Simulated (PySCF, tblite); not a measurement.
Isomers of C4H8S2Si, one GFN2-xTB conformer each. Single-point energies are computed at PBE0/pcSseg-1 (PySCF, gas phase, no added dispersion term), electronic only.

```csv
SMILES,GFN2-xTB relative energy (kcal/mol)
C#CCS[SiH2]SC,17.8
C/C=C1/SC[SiH2]S1,0.0
```

Conformers: `[CH:1]#[C:2][CH2:3][S:4][SiH2:5][S:6][CH3:7]` with C2–C3–S4–Si5 -61°, C3–S4–Si5–S6 -39°, S4–Si5–S6–C7 -178°; `[CH3:1]/[CH:2]=[C:3]1/[S:4][CH2:5][SiH2:6][S:7]1` with C2–C3–S4–C5 148°, C3–S4–C5–Si6 42°, S4–C5–Si6–S7 -34°, C5–Si6–S7–C3 13°.

**Question.** What does PBE0/pcSseg-1 give for the same structures?

**Answer.** 
```csv
SMILES,PBE0/pcSseg-1 E (Eh),PBE0/pcSseg-1 (kcal/mol),GFN2-xTB (kcal/mol),point group
C/C=C1/SC[SiH2]S1,-1242.46909,0.0,0.0,C1
C#CCS[SiH2]SC,-1242.42186,29.6,17.8,C1
```

Both levels put the same isomer lowest. As drawn, the lower has an Si–C bond and a C=C bond outside aromatic rings, which the higher lacks; the higher has a C≡C bond, which the lower lacks.

**Question.** Which frontier levels, dipoles and rotational constants go with these structures?

**Answer.** 
| SMILES | HOMO (eV, PBE0/pcSseg-1) | LUMO (eV) | dipole (D) | A, B, C (MHz) |
| --- | --- | --- | --- | --- |
| C/C=C1/SC[SiH2]S1 | -6.07 | -0.24 | 1.55 | 2386, 1237, 853.4 |
| C#CCS[SiH2]SC | -6.96 | -0.38 | 1.96 | 2076, 980.1, 798.3 |

**Question.** What happens when harmonic zero-point energies from GFN2-xTB frequencies are added?

**Answer.** 
```json
{"SMILES": "C/C=C1/SC[SiH2]S1", "ZPE (kcal/mol)": "66.0", "electronic (kcal/mol)": "0.0", "with ZPE (kcal/mol)": "0.0"}
{"SMILES": "C#CCS[SiH2]SC", "ZPE (kcal/mol)": "64.4", "electronic (kcal/mol)": "29.6", "with ZPE (kcal/mol)": "28.0"}
```

The zero-point energies span 1.6 kcal/mol. The order is unchanged.

Wall time of the runs with 15 atoms in the input: PBE0/pcSseg-1 NMR shielding in PySCF (2 runs), 47 to 55 s each. They ran on one thread of Arm Neoverse N1. Each time covers all that its run computed. The hosts were shared, so the times are rough.
